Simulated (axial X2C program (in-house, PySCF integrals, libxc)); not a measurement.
**What spin–orbit coupling does to TsN⁺**

All values were computed with an in-house relativistic program for diatomic molecules. Spin-free means the one-electron spin-free X2C Hamiltonian; two-component (2c) means X2C with spin–orbit coupling and atomic mean-field two-electron Coulomb and Gaunt terms, so the difference of the two also holds small scalar two-electron terms. Basis: Ts dyall-cv3z [14s16p11d8f1g], N dyall-av3z [7s7p3d2f] (cores contracted in-house); Gaussian nuclei, density fitting, unrestricted open shells. Masses: Ts 294 u (mass number), N 14.003 u.

Spin-free state: M_S = 1/2, Λ = 1 (beyond evenly filled blocks: π+α); fragments Ts+ + N.

```tsv
level	Re (Å)	ωe (cm⁻¹)	De (eV)	μ (D)
PBE0	2.127	523.3	1.604	-1.07
CCSD	2.163	453.1	0.912	n/a
CCSD(T)	2.134	490.3	1.117	n/a
B97-3	2.126	513.2	1.584	-1.17
```

Correlated methods: 11 electrons correlated (number of frozen shells: Ts 6 s, 5 p, 4 d, 2 f; N 1 s), 247 virtual spin orbitals or spinors in MP2, 90 natural virtuals in coupled cluster.

Dipoles are positive if N is the positive end and refer to the centre of mass.

(1) Within this multiplet, which Ω should lie lowest by the rule for regular and inverted multiplets?

Two-component determinant lowest at the distance of the search:

Ω = 1/2 (⟨Sz⟩ = -0.68, ⟨Lz⟩ = 1.18 at HF); fragments Ts+ + N.

```json
{"level": "PBE0", "Re (Å)": "2.291", "ωe (cm⁻¹)": "413.7", "De (eV)": "0.884", "μ (D)": "-2.25"}
{"level": "CCSD", "Re (Å)": "2.403", "ωe (cm⁻¹)": "227.0", "De (eV)": "0.252", "μ (D)": "n/a"}
{"level": "CCSD(T)", "Re (Å)": "2.331", "ωe (cm⁻¹)": "321.8", "De (eV)": "0.362", "μ (D)": "n/a"}
{"level": "B97-3", "Re (Å)": "2.295", "ωe (cm⁻¹)": "396.8", "De (eV)": "0.857", "μ (D)": "-2.34"}
```

(2) From the two tables, how do the constants change at the CCSD(T) level (2c against spin-free)?

One determinant describes the state; a PBE0 search over occupations chose it and may have missed a lower one. Dissociation energies refer to the lowest single-determinant-based atoms at the same level and basis. Density functionals use the spin component along the axis (collinear). CCSD and (T) use frozen natural virtuals with an MP2 correction for the truncation; (T) itself is uncorrected, so its De runs slightly low. PBE0 can misorder states that lie within some tenths of an eV, so this need not be the ground state of the molecule. The nearest other spin-free determinant of the search, M_S = 3/2, Λ = 1, lies 0.49 eV up at the distance of the search. Without a current term, density functionals place determinants with orbital angular momentum somewhat too high. With several unpaired electrons one determinant need not be a pure state. The determinant is spin-polarised beyond a pure state at some levels (its spin-free form has ⟨S²⟩ too high), which makes Re and μ there less reliable. The T1 diagnostic is large, a sign of multireference character. With the outer-core shells frozen, correlated bond lengths of heavy atoms tend to come out a few hundredths of an ångström too long.

Answers

(1) The open π shell holds one electron, so the multiplet is regular: Ω = Λ − 1/2 = 1/2. The PBE0 2c search agrees.

(2) At the CCSD(T) level Re increases by 0.197 Å and ωe drops by 168.5 cm⁻¹; De changes by -0.755 eV.

Timing: 6 timed runs behind this (inputs of 2 atoms) took 18 to 91 s of wall time each (median 31 s), on one thread of Arm Neoverse N1. The hosts were shared with other jobs, which can slow a run.
